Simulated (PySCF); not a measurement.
# How methods differ on the ionisation energy of Pa⁷¹⁺

Pa⁷¹⁺ [Ar] 3d2 [3d3/2^2, M_J = 2] → Pa⁷²⁺ [Ar] 3d1 [3d3/2^1, M_J = 3/2], as a difference of total energies. All numbers are calculated (PySCF 2.14, the two-component X2C-1e Hamiltonian, in an even-tempered Gaussian basis (15 s from 26 bohr⁻², ratio 2.8; 13 p from 34 bohr⁻², ratio 2.8; 8 d from 34 bohr⁻², ratio 2.8; 3 f from 110 bohr⁻², ratio 3)). Correlated levels: [Ne] frozen; the 72 highest virtual spinors dropped. "Screened" scales the spin-orbit matrix elements by Boettger's factors to mimic the two-electron term; Breit and QED terms are absent.

```json
{"method": "GHF (spin-free)", "ionisation energy (eV)": "8675.9"}
{"method": "GMP2 (spin-free)", "ionisation energy (eV)": "8675.4"}
{"method": "GHF (screened spin-orbit)", "ionisation energy (eV)": "8788.9"}
{"method": "GMP2 (screened spin-orbit)", "ionisation energy (eV)": "8788.7"}
```

Breit and QED terms and the two-electron picture change are absent.

The spin-free rows relax to the high-spin LS determinant and lack the spin-orbit shift.

The labels give the starting determinants; with spin-orbit coupling the two ends relaxed to ⟨J²⟩ = 6.00, ⟨L²⟩ = 10.11, ⟨S²⟩ = 1.61 and ⟨J²⟩ = 3.75, ⟨L²⟩ = 6.15, ⟨S²⟩ = 0.90.

For comparison: 8780 ± 60 eV (theoretical estimate listed by NIST; NIST Atomic Spectra Database, ionization energies).
